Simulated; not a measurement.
Species: CHBO₂, SMILES `OC1=BO1` (charge 0, multiplicity 1).

Task: Give a relaxed geometry from B3LYP-D3(BJ)/def2-TZVP.

Result: This is not unique; one that fits is the end point of this relaxation (other conformers can exist; outside a Z-matrix the atoms follow the SMILES, hydrogens last).
Cartesian coordinates (Å) in one orientation:
```xyz
5

O      1.068    -0.474    -0.048
C     -0.094     0.105     0.011
B     -1.606     0.799     0.081
O     -1.132    -0.626    -0.067
H      1.765     0.196     0.023
```
